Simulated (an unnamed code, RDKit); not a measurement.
System: C$_{3}$H$_{9}$ClSi, charge 0, multiplicity 1. SMILES: C[Si](C)(C)Cl

Atoms: C1, Si2, C3, C4, Cl5, H6, H7, H8, H9, H10, H11, H12, H13, H14. Bonds: C1-Si2, C1-H6, C1-H7, C1-H8, Si2-C3, Si2-C4, Si2-Cl5, C3-H9, C3-H10, C3-H11, C4-H12, C4-H13, C4-H14.

Optimised bond lengths (Å) and angles (degrees) at several levels: MMFF94 with RDKit; SVWN5/def2-TZVP with the unnamed code; B3LYP-D3(BJ)/def2-TZVP with the unnamed code.

```tsv
coordinate	MMFF94	SVWN5/def2-TZVP	B3LYP-D3(BJ)/def2-TZVP
C1-Si2	1.859	1.849	[?]
C1-H6	1.094	1.103	[?]
C1-H7	1.094	1.101	[?]
Si2-C3	1.859	1.849	[?]
Si2-Cl5	2.058	2.072	[?]
Si2-C1-H6	110.9	110.6	[?]
Si2-C1-H7	111.1	110.9	[?]
H6-C1-H7	107.8	108.2	[?]
C1-Si2-C3	111.0	111.7	[?]
C1-Si2-Cl5	107.9	107.1	[?]
```

What belongs in the gaps?


- C1-Si2, B3LYP-D3(BJ)/def2-TZVP: 1.866
- C1-H6, B3LYP-D3(BJ)/def2-TZVP: 1.093
- C1-H7, B3LYP-D3(BJ)/def2-TZVP: 1.091
- Si2-C3, B3LYP-D3(BJ)/def2-TZVP: 1.866
- Si2-Cl5, B3LYP-D3(BJ)/def2-TZVP: 2.092
- Si2-C1-H6, B3LYP-D3(BJ)/def2-TZVP: 110.4
- Si2-C1-H7, B3LYP-D3(BJ)/def2-TZVP: 111.0
- H6-C1-H7, B3LYP-D3(BJ)/def2-TZVP: 108.1
- C1-Si2-C3, B3LYP-D3(BJ)/def2-TZVP: 111.5
- C1-Si2-Cl5, B3LYP-D3(BJ)/def2-TZVP: 107.4
